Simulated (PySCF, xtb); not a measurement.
CH7ClOSi3, SMILES O[C@H]1[SiH2][Si@@H](Cl)[SiH2]1. The values are those of a single conformer.

Harmonic wavenumbers (cm⁻¹) from GFN2-xTB in xtb at its own minimum, in rising order: 36, 100, 109, 192, 230, 305, 323, 328, 364, 382, 396, 459, 504, 520, 541, 590, 602, 642, 695, 716, 772, 792, 1008, 1055, 1183, 1300, 2127, 2176, 2189, 2202, 2263, 2865, 3549.

Problem. What does PySCF 2.14.0 with PBE0-D3(BJ)/def2-SVP give at its own minimum? (The exact figures need the calculation; the answer reports its results.)

Solution. 67, 109, 120, 181, 222, 337, 352, 382, 407, 443, 520, 557, 574, 625, 635, 671, 687, 736, 777, 827, 899, 922, 1002, 1059, 1230, 1312, 2198, 2205, 2217, 2236, 2245, 3057, 3846. Paired by order, the mean absolute difference is 67 cm⁻¹ and the zero-point energies are 45.1 and 48.1 kcal/mol.
